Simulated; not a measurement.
CH₃ClOSi, SMILES `Cl[SiH]1CO1`. Charge 0, multiplicity 1.

| atom | x (Å) | y (Å) | z (Å) |
| --- | --- | --- | --- |
| Cl1 | -1.063 | 1.358 | 1.823 |
| Si2 | 0.231 | 0.645 | 0.432 |
| C3 | -0.220 | -0.670 | -0.702 |
| O4 | 0.630 | -0.947 | 0.494 |
| H5 | 1.310 | 1.624 | 0.230 |
| H6 | -1.191 | -1.156 | -0.640 |
| H7 | 0.303 | -0.854 | -1.638 |

(1) What are the harmonic wavenumbers in cm⁻¹ at PBE0-D4/def2-TZVP (finite differences of forces, unscaled)? (An estimate is asked.)

(2) Is this a minimum?

(3) Give the ideal-gas thermochemistry at 298.15 K and 1 bar (rigid rotor, harmonic oscillator; point group C1, symmetry number 1).

(4) And at 400, 500, 600, 800 and 1000 K?

Results:

(1) The program gave: 209, 235, 515, 614, 732, 762, 780, 842, 1044, 1103, 1141, 1461, 2294, 3105, 3188.

(2) Yes, all 15 modes are real.

(3) Zero-point energy 107.8 kJ/mol; H(298) − E = 122.6 kJ/mol; entropy 298.0 J/(mol·K), of which translation 165.6, rotation 107.0, vibration 25.4; G(298) − E = 33.7 kJ/mol.

(4) 
```tsv
T (K)	H − E (kJ/mol)	S (J/mol/K)	G − E (kJ/mol)
400	130.8	321.7	2.2
500	140.2	342.6	-31.1
600	150.6	361.5	-66.3
800	173.6	394.4	-142.0
1000	198.6	422.3	-223.7
```

Wall-clock times of runs on this molecule (7 atoms): PBE0-D4/def2-TZVP relaxation, 23 s; PBE0-D4/def2-TZVP vibrational analysis, 99 s. They ran on 2 threads of Arm Neoverse V1. The hosts were shared with other jobs. The program was a development build.
